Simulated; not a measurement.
An input meant for [SnH5]- (SnH₅⁻) (charge -1, singlet).

```yaml
crystal:
  periodic: [false, false, false]
  atoms:
    - {symbol: Sn, position_ang: [0.000006, -0.000023, -0.000014]}
    - {symbol: H, position_ang: [-0.019773, -0.007465, 1.876155]}
    - {symbol: H, position_ang: [0.019685, 0.007903, -1.876193]}
    - {symbol: H, position_ang: [1.766737, 0.011716, 0.018546]}
    - {symbol: H, position_ang: [-0.822807, -1.536180, -0.015216]}
    - {symbol: H, position_ang: [-0.872807, -1.536180, -0.015216]}
basis:
  gaussian: {orbitals: def2-SVP}
total_charge: -1
hamiltonian: {xc: {name: r2SCANh}, dispersion: d3bjatm}
scf: {lower_state_search: light}
```

```sh
$ dft run in.yaml --threads 4 --pin off --events-out ev --progress --plain --max-ram 3916MiB
```

Output, abridged:

```
Functional definition: r2SCANh
595 factors; integrals over basis functions are off by at most 5.2e-4 eV
mean field evaluation 1: about -5662.3085 eV, gradient 1.7e1 eV
mean field evaluation 2: about -5662.1613 eV, gradient 1.7e1 eV
mean field evaluation 4: about -5663.3683 eV, gradient 1.0e0 eV
mean field evaluation 8: about -5663.2238 eV, gradient 2.7e-2 eV
a density is far from that of the atoms, so the factors are made again for it
616 factors; integrals over basis functions are off by at most 5.1e-4 eV
mean field evaluation 16: about -5663.2238 eV, gradient 5.1e-4 eV
mean field -5663.22380630 eV, -208.1196362107 hartree, gradient 1.0e-5 eV, S^2 0.000000; 0 other end points of the search recorded, 0 dependent functions left out
reference -5663.22381570 eV, -208.1196365562 hartree; 14, 14 occupied and 37, 37 virtual orbitals, 616 factors
Total energy: -5663.24287866 eV, -208.1203371070 hartree
```

In this input one atom was put on top of another. Self-consistency was reached. The result belongs to that input, not to the species as meant.

In the def2 sets Sn takes a core potential; there is no spin–orbit coupling. The highest occupied level of an anion often lies above zero with these methods, and sets without diffuse functions describe the outer electron poorly.

Timing: the calculation behind this (6 atoms in its input) took 1.1 s on 4 threads of Arm Neoverse V2. The host was shared, and the program was a development build.
